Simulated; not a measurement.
Charge is removed step by step from the 4p3/2 level of Fm3+, starting from [Ar] 3d10 4s2 4p(1/2: 2, 3/2: 4) 4d10 4f14 5s2 5p6 5d10 5f11 6s2 6p6. Method: Dirac Kohn-Sham, PBE, spin-unpolarised, spherical densities, finite nucleus; open shells fill j = l - 1/2 first; Fermi nuclear charge, rms radius 5.89 fm (estimated from 0.836 A^(1/3) + 0.57 fm); computed with a radial shooting solver on a logarithmic mesh with Libxc functionals.

removed (e)	E - E(0) (eV)	eigenvalue (eV)	E minus straight line (eV)
0	0.000	-1360.7	0.000
0.1	136.26	-1364.6	-1.793
0.2	272.92	-1368.5	-3.193
0.3	409.97	-1372.5	-4.198
0.4	547.41	-1376.5	-4.806
0.5	685.26	-1380.5	-5.015
0.6	823.51	-1384.5	-4.822
0.7	962.16	-1388.5	-4.226
0.8	1101.2	-1392.6	-3.225
0.9	1240.7	-1396.7	-1.817
1	1380.5	-1400.8	0.000

Removing the whole electron costs 1380.5 eV by Delta-SCF, against 1360.7 eV from minus the eigenvalue at the starting occupation. Slater's transition state (half an electron removed) gives 1380.5 eV. Integrating minus the eigenvalue over the occupation (Janak's theorem) gives 1380.5 eV. The mean slope of the eigenvalue, de/dn, is 40.1 eV per electron.

Timing: 11 timed runs behind this took 0.22 to 0.31 s of wall time each (median 0.29 s), on one thread (processor not recorded).
